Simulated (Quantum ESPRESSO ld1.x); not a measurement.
ld1.x (Quantum ESPRESSO 7.5) input

```
 &input
    atom='Cf',
    iswitch=1,
    rel=1,
    lsd=1,
    dft='SLA-VWN',
    config='[Rn] 5f9 7s0 6d0',
    verbosity='high',
    prefix='ld1',
    max_out_wfc=37,
    file_charge='ld1.rho',
 /
```

Command: `OMP_NUM_THREADS=1 ld1.x < ld1.in > ld1.out`

Output (excerpt):

```
     Program LD1 v.7.5 starts

     --------------------------- All-electron run ----------------------------

     scalar relativistic calculation

     atomic number is 98.00
     dft =SLA-VWN   lsd =1 sic =0 latt =0  beta=0.20 tr2=1.0E-14
     Exchange-correlation= SLA-VWN
                           (   1   2   0   0   0   0   0)
     mesh =2149 r(mesh) =  99.38811 a.u. xmin = -8.00 dx = 0.00800
     1 Ry =  13.60569312 eV, c = 137.03599908

     n l     nl                  e(Ry)          e(Ha)          e(eV)
     1 0     1S 1( 1.00)   -9978.672681342   -4989.336340671-135766.7582771
     2 0     2S 1( 1.00)   -1914.144928572    -957.072464286 -26043.2684911
     2 1     2P 1( 3.00)   -1550.191904494    -775.095952247 -21091.4353343
     3 0     3S 1( 1.00)    -494.485097428    -247.242548714  -6727.8124895
     3 1     3P 1( 3.00)    -395.069756265    -197.534878132  -5375.1978659
     4 0     4S 1( 1.00)    -132.058802072     -66.029401036  -1796.7515352
     4 1     4P 1( 3.00)     -99.706734497     -49.853367248  -1356.5792319
     3 2     3D 1( 5.00)    -317.699658445    -158.849829223  -4322.5240581
     5 0     5S 1( 1.00)     -31.875652447     -15.937826224   -433.6903453
     5 1     5P 1( 3.00)     -21.557870383     -10.778935191   -293.3097688
     4 2     4D 1( 5.00)     -70.279510840     -35.139755420   -956.2014573
     6 0     6S 1( 1.00)      -6.340517055      -3.170258527    -86.2671293
     5 2     5D 1( 5.00)     -11.583519872      -5.791759936   -157.6018167
     4 3     4F 1( 7.00)     -40.124030827     -20.062015414   -545.9152503
     6 1     6P 1( 3.00)      -3.861266731      -1.930633366    -52.5352102
     5 3     5F 1( 7.00)      -2.521034076      -1.260517038    -34.3004160
     7 0     7S 1( 0.00)      -1.782082979      -0.891041489    -24.2464741
     6 2     6D 1( 0.00)      -1.763307705      -0.881653852    -23.9910235
     1 0     1S 2( 1.00)   -9978.672817143   -4989.336408572-135766.7601248
     2 0     2S 2( 1.00)   -1914.141946315    -957.070973158 -26043.2279154
     2 1     2P 2( 3.00)   -1550.189029123    -775.094514561 -21091.3962129
     3 0     3S 2( 1.00)    -494.436975485    -247.218487742  -6727.1577571
     3 1     3P 2( 3.00)    -395.019345981    -197.509672990  -5374.5119991
     4 0     4S 2( 1.00)    -132.023158782     -66.011579391  -1796.2665835
     4 1     4P 2( 3.00)     -99.673660621     -49.836830311  -1356.1292389
     3 2     3D 2( 5.00)    -317.658558457    -158.829279229  -4321.9648643
     5 0     5S 2( 1.00)     -31.723614437     -15.861807218   -431.6217628
     5 1     5P 2( 3.00)     -21.370056040     -10.685028020   -290.7544245
     4 2     4D 2( 5.00)     -70.243043393     -35.121521696   -955.7052924
     6 0     6S 2( 1.00)      -6.153606383      -3.076803191    -83.7240800
     5 2     5D 2( 5.00)     -11.369332895      -5.684666448   -154.6876544
     4 3     4F 2( 7.00)     -40.073350722     -20.036675361   -545.2257123
     6 1     6P 2( 3.00)      -3.726056901      -1.863028451    -50.6955868
     5 3     5F 2( 2.00)      -2.316337460      -1.158168730    -31.5153767
     7 0     7S 2( 0.00)      -1.747850746      -0.873925373    -23.7807209
     6 2     6D 2( 0.00)      -1.700789987      -0.850394994    -23.1404266

     final scf error:  6.2E-15 reached in  31 iterations

     Etot =  -65856.489921 Ry,  -32928.244961 Ha, -896023.192029 eV
     Total magnetization:    5.00 Bohr mag.

     Ekin =   79966.628475 Ry,   39983.314238 Ha, 1088001.407116 eV
     Encl = -168875.824757 Ry,  -84437.912378 Ha,-2297672.647536 eV
     Eh   =   24080.091999 Ry,   12040.046000 Ha,  327626.342118 eV
     Exc  =   -1027.385639 Ry,    -513.692820 Ha,  -13978.293726 eV
```

Run on one thread of a shared host, so times are rough (Intel(R) Xeon(R) Processor @ 2.60GHz): 1.1 s of CPU time, 1.1 s wall, 31 iterations on 2149 mesh points.
